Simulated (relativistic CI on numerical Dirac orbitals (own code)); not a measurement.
## Calculated levels, Fl LXV

These numbers are calculated, not measured: Dirac-Coulomb-Breit CI, orbitals from a KLI potential per configuration, QED by a radiative potential, unscaled Slater integrals (own radial code, finite nucleus).

Configurations in the expansion (outside the closed core [Ar] 3d10): 4s²4p⁶4d¹⁰4f⁴, 4s²4p⁶4d¹⁰4f³5s, 4s²4p⁵4d¹⁰4f⁵, 4s²4p⁶4d¹⁰4f²5s², 4s4p⁶4d¹⁰4f⁵, 4s²4p⁶4d¹⁰4f²5s5p, 4s²4p⁶4d¹⁰4f³5d, 4s²4p⁶4d⁹4f³5s², 4s²4p⁶4d¹⁰4f²5p², 4s²4p⁶4d¹⁰4f³6s. Levels of other configurations are missing.

The lowest level is 4s²4p⁶4d¹⁰4f⁴ ³H4, with 41 % of that term; Hund's rules for 4s²4p⁶4d¹⁰4f⁴ give ⁵I with J = 4, of which the calculation keeps J, while another term leads.

```csv
No.,Configuration,Term,J,E (cm⁻¹),%,Next component (%),Landé g,jj configuration (%)
1,4s²4p⁶4d¹⁰4f⁴,³H,4,0,41,32 ⁵I,0.798,4f5/2^4 (98)
2,4s²4p⁶4d¹⁰4f⁴,³F,2,64117,40,16 ³D,0.847,4f5/2^4 (99)
3,4s²4p⁶4d¹⁰4f⁴,³P,0,209014,61,24 ⁵D,,4f5/2^4 (99)
4,4s²4p⁶4d¹⁰4f⁴,⁵I,5,346500,63,30 ³H,0.948,4f5/2^3 4f7/2 (98)
5,4s²4p⁶4d¹⁰4f⁴,⁵I,4,381208,37,20 ³F,0.937,4f5/2^3 4f7/2 (97)
6,4s²4p⁶4d¹⁰4f⁴,⁵F,1,399366,56,37 ³D,0.285,4f5/2^3 4f7/2 (99)
7,4s²4p⁶4d¹⁰4f⁴,³K,6,404713,44,21 ⁵I,0.956,4f5/2^3 4f7/2 (97)
8,4s²4p⁶4d¹⁰4f⁴,³L,7,410325,39,32 ³K,0.970,4f5/2^3 4f7/2 (98)
9,4s²4p⁶4d¹⁰4f⁴,³M,8,414188,36,28 ¹L,0.981,4f5/2^3 4f7/2 (99)
10,4s²4p⁶4d¹⁰4f⁴,³G,3,416005,48,19 ⁵F,0.928,4f5/2^3 4f7/2 (99)
11,4s²4p⁶4d¹⁰4f⁴,⁵G,2,421156,38,18 ³D,0.785,4f5/2^3 4f7/2 (99)
12,4s²4p⁶4d¹⁰4f⁴,³F,3,430899,35,34 ⁵G,1.073,4f5/2^3 4f7/2 (99)
13,4s²4p⁶4d¹⁰4f⁴,³P,2,447196,30,21 ¹D,1.258,4f5/2^3 4f7/2 (98)
14,4s²4p⁶4d¹⁰4f⁴,³I,5,469959,25,24 ¹H,1.031,4f5/2^3 4f7/2 (98)
15,4s²4p⁶4d¹⁰4f⁴,³F,4,509570,30,27 ¹G,1.090,4f5/2^3 4f7/2 (98)
16,4s²4p⁶4d¹⁰4f⁴,⁵D,1,543081,55,45 ³P,1.489,4f5/2^3 4f7/2 (99)
17,4s²4p⁶4d¹⁰4f⁴,³H,6,573384,28,25 ¹I,1.027,4f5/2^3 4f7/2 (97)
18,4s²4p⁶4d¹⁰4f⁴,³G,4,576350,25,21 ³H,1.050,4f5/2^3 4f7/2 (94)
19,4s²4p⁶4d¹⁰4f⁴,³F,3,614319,28,19 ³D,1.107,4f5/2^3 4f7/2 (95)
20,4s²4p⁶4d¹⁰4f⁴,³H,5,614371,27,24 ³G,1.063,4f5/2^3 4f7/2 (92)
21,4s²4p⁶4d¹⁰4f⁴,⁵D,2,617142,27,19 ³P,1.207,4f5/2^3 4f7/2 (93)
22,4s²4p⁶4d¹⁰4f⁴,⁵I,6,725592,65,20 ³K,1.023,4f5/2^2 4f7/2^2 (98)
23,4s²4p⁶4d¹⁰4f⁴,⁵I,7,759491,44,31 ³L,1.040,4f5/2^2 4f7/2^2 (97)
24,4s²4p⁶4d¹⁰4f⁴,³M,8,771812,39,34 ³K,1.048,4f5/2^2 4f7/2^2 (98)
25,4s²4p⁶4d¹⁰4f⁴,³H,4,782628,24,22 ⁵F,0.991,4f5/2^2 4f7/2^2 (98)
26,4s²4p⁶4d¹⁰4f⁴,⁵I,5,782807,22,21 ³G,1.078,4f5/2^2 4f7/2^2 (97)
27,4s²4p⁶4d¹⁰4f⁴,⁵F,2,793539,61,32 ¹D,0.979,4f5/2^2 4f7/2^2 (99)
28,4s²4p⁶4d¹⁰4f⁴,³G,3,798416,42,27 ⁵F,0.961,4f5/2^2 4f7/2^2 (99)
29,4s²4p⁶4d¹⁰4f⁴,³M,9,810276,74,26 ³L,1.026,4f5/2^2 4f7/2^2 (100)
30,4s²4p⁶4d¹⁰4f⁴,³P,1,810893,62,27 ⁵F,0.998,4f5/2^2 4f7/2^2 (99)
31,4s²4p⁶4d¹⁰4f⁴,⁵S,2,813630,44,20 ¹D,1.327,4f5/2^2 4f7/2^2 (98)
32,4s²4p⁶4d¹⁰4f⁴,³L,8,817952,57,35 ¹L,1.006,4f5/2^2 4f7/2^2 (99)
33,4s²4p⁶4d¹⁰4f⁴,³F,4,826143,41,20 ⁵F,1.200,4f5/2^2 4f7/2^2 (98)
34,4s²4p⁶4d¹⁰4f⁴,³I,6,835937,41,33 ³H,1.020,4f5/2^2 4f7/2^2 (98)
35,4s²4p⁶4d¹⁰4f⁴,³P,0,836647,89,10 ⁵D,,4f5/2^2 4f7/2^2 (99)
36,4s²4p⁶4d¹⁰4f⁴,³H,5,838385,34,30 ³I,1.022,4f5/2^2 4f7/2^2 (97)
37,4s²4p⁶4d¹⁰4f⁴,³F,2,841487,38,30 ⁵G,0.715,4f5/2^2 4f7/2^2 (99)
38,4s²4p⁶4d¹⁰4f⁴,⁵G,4,841563,42,15 ¹G,1.094,4f5/2^2 4f7/2^2 (95)
39,4s²4p⁶4d¹⁰4f⁴,³I,7,848334,34,31 ¹K,1.025,4f5/2^2 4f7/2^2 (98)
40,4s²4p⁶4d¹⁰4f⁴,³D,3,850049,36,35 ³F,1.157,4f5/2^2 4f7/2^2 (97)
41,4s²4p⁶4d¹⁰4f⁴,¹I,6,858841,34,26 ³H,1.053,4f5/2^2 4f7/2^2 (97)
42,4s²4p⁶4d¹⁰4f⁴,¹N,10,869689,61,39 ³M,1.028,4f5/2^2 4f7/2^2 (99)
43,4s²4p⁶4d¹⁰4f⁴,³H,4,889462,40,29 ³F,1.086,4f5/2^2 4f7/2^2 (99)
44,4s²4p⁶4d¹⁰4f⁴,³H,5,893717,31,20 ³I,1.054,4f5/2^2 4f7/2^2 (95)
45,4s²4p⁶4d¹⁰4f⁴,³K,6,900496,42,26 ⁵G,1.058,4f5/2^2 4f7/2^2 (98)
```

Energies count from the lowest computed level. Filled j subshells are mostly left out of the jj labels.

The mean weight of the leading LS term, summed over parents, in these 45 levels is 42 %, and that of the leading jj configuration (from the same eigenvectors) 98 %, so jj coupling describes them better and the LS labels are nominal.

At this charge energies of transitions that change n are usually good to better than 1 %, and those within a shell (Δn = 0) to a few per cent.

LS names give the leading component of a level, which can be under half, so a name can repeat, a term be missing and a line seem to break the LS rules.

Cost: the calculation behind this took 1.8 s of wall time on one thread (processor not recorded).
